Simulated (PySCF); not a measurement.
Question: Write Cartesian coordinates for Pd(PH3)3(CO), `[O+]#[C-]->[Pd](<-[PH3])(<-[PH3])<-[PH3]` as optimised with PBE0-D3(BJ)/def2-SVP. (Singlet state.)

Answer: 
```xyz
15
CH9OP3Pd angstrom
Pd    -0.310   -0.492   -0.203
P     -0.200   -0.338    2.163
H      0.479    0.712    2.851
H      0.387   -1.379    2.940
H     -1.378   -0.249    2.960
P      1.948   -0.402   -0.907
H      2.828   -1.497   -0.665
H      2.879    0.589   -0.474
H      2.289   -0.280   -2.286
P     -1.248    1.581   -0.880
H     -2.603    1.909   -0.581
H     -1.338    1.944   -2.255
H     -0.734    2.845   -0.463
C     -1.248   -2.048   -0.871
O     -1.783   -2.971   -1.285
```

Any rigid rotation of these coordinates is as good. Atoms count from 1 in this order. P2 (phosphorus bonded to Pd and 3 H) has angles from 94.5° to 123.4°. Pd1 (palladium bonded to C and 3 P) is distorted tetrahedral (angles from 104.2° to 114.8°).

Bonds between heavy atoms (Å): Pd1–P2 2.374, Pd1–P6 2.367, Pd1–P10 2.374, Pd1–C14 1.935, C14–O15 1.145.

The calculation used PBE0-D3(BJ)/def2-SVP geometry optimisation, gas phase, def2 core potentials past Kr in PySCF.

Point group: near C3v, missed by 0.19 Å at most; the miss may be what the optimiser left on a soft mode. PBE0-D3(BJ)/def2-SVP frequencies: not computed here.

On one thread, Arm Neoverse V1 (aarch64), no GPU, on a shared host, this took 2.7 min and 0.65 GiB of memory at its peak. These figures are those of the optimisation.
